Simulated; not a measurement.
Species: C₂H₈NSi, net charge 0, doublet state. It need not be the lowest isomer of its formula. 
Geometry from a B3LYP-D3(BJ)/def2-TZVP optimisation:
```xyz
12

Si    -0.7167    -0.8665    -0.8411
N      0.1075     0.2279     0.2171
C      0.6887     1.4674    -0.2603
H      0.2695     1.7357    -1.2297
H      0.4728     2.2820     0.4402
H      1.7791     1.3973    -0.3644
C      0.5980    -0.1837     1.5179
H      0.3796     0.5861     2.2666
H      0.1133    -1.1077     1.8324
H      1.6832    -0.3481     1.5152
H     -1.5228    -0.0226    -1.7723
H     -1.6144    -1.6893     0.0226
```
Charge 0, spin multiplicity 2.

Parts of the frozen-core correlation energy in cc-pV(T+d)Z (hartree). Frozen orbitals: 8; correlated occupied orbitals by spin: 13 and 12; virtual: 220 and 221. Open shells are spin-unrestricted. No spin-orbit coupling. Non-relativistic.

```
term                            value
-------------------------  ----------
reference (HF)             -423.80351
MP2 opposite-spin            -0.52869
MP2 same-spin                -0.14656
CCSD correlation             -0.72352
(T)                          -0.02829
T1 diagnostic                   0.016
largest doubles amplitude       0.017
<S^2> of the reference          0.759
```
